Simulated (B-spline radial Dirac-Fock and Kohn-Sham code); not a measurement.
**The free moscovium atom: differential elastic cross section for electrons at 208 eV**

The computed values come from a radial atomic solver: relativistic (Dirac) partial waves in the static field of the Dirac-Fock atom with Furness-McCarthy exchange, without polarisation or absorption potentials. Below a few hundred eV the neglected polarisation potential matters, most of all at small angles.

Input file task.json (cfg lists n, l and occupation; rrms is the nuclear radius in fm):

```json
{"items": [{
  "Z": 115,
  "q": 0,
  "cfg": [[1, 0, 2], [2, 0, 2], [2, 1, 6], [3, 0, 2], [3, 1, 6], [3, 2, 10], [4, 0, 2], [4, 1, 6], [4, 2, 10], [4, 3, 14], [5, 0, 2], [5, 1, 6], [5, 2, 10], [5, 3, 14], [6, 0, 2], [6, 1, 6], [6, 2, 10], [7, 0, 2], [7, 1, 3]],
  "A": 290,
  "rrms": 6.1036,
  "do": "elastic",
  "energies": [[208.0, 0]],
  "theta": [5, 10, 15, 20, 25, 30, 35, 40, 45, 50, 55, 60, 65, 70, 75, 80, 85, 90, 95, 100, 105, 110, 115, 120, 125, 130, 135, 140, 145, 150, 155, 160, 165, 170, 175]
}]}
```

Command: `python xray2_run.py task.json out`

```
θ (°)  dσ/dΩ (Å²/sr)  Sherman function
    5           42.7             0.006
   10           22.7             0.016
   15           9.60             0.035
   20           3.48             0.067
   25           1.10             0.100
   30          0.363             0.007
   35          0.209            -0.312
   40          0.179            -0.503
   45          0.136            -0.585
   50         0.0861            -0.577
   55         0.0543            -0.295
   60         0.0432             0.218
   65         0.0376             0.545
   70         0.0272             0.622
   75         0.0184             0.159
   80         0.0265            -0.572
   85         0.0590            -0.527
   90          0.104            -0.390
   95          0.136            -0.308
  100          0.133            -0.270
  105         0.0931            -0.268
  110         0.0394            -0.298
  115        0.00700             0.188
  120         0.0198             0.627
  125         0.0729             0.280
  130          0.133             0.185
  135          0.159             0.156
  140          0.129             0.159
  145         0.0593             0.208
  150        0.00517             0.303
  155         0.0323            -0.295
  160          0.181            -0.100
  165          0.439            -0.050
  170          0.736            -0.026
  175          0.973            -0.012
```

The total elastic cross section is 7.87 Å², the first transport cross section 1.45 Å² and the second, weighted with (3/2) sin²θ, 1.39 Å². The mean deflection is ⟨1 − cos θ⟩ = 0.184, and 8.9 % of the collisions scatter beyond 90°.

On this grid of angles the cross section has minima near 75°, 115°, 150°, from interference among the few low partial waves with large phase shifts.
